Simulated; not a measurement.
Harmonic frequencies (cm⁻¹) at PBE0-D4/def2-TZVP from the program: 50, 138, 140, 236, 301, 436, 444, 564, 626, 628, 4002, 4003.

Each molecule was computed in one conformer, which needn't be the lowest.

Task: Which molecule is it?
A. `[OH][Y]([OH])[Cl]`
B. `[NH2][Y]([NH2])[F]`
C. `[OH][Y]([F])[Cl]`
D. `[OH][Y]([OH])[F]`

Result: D.

Wall times of runs on species here: PBE0-D4/def2-TZVP vibrational analysis (4 runs), 32 to 65 s each. They ran on 4 threads (processor not recorded). Development build of the program.
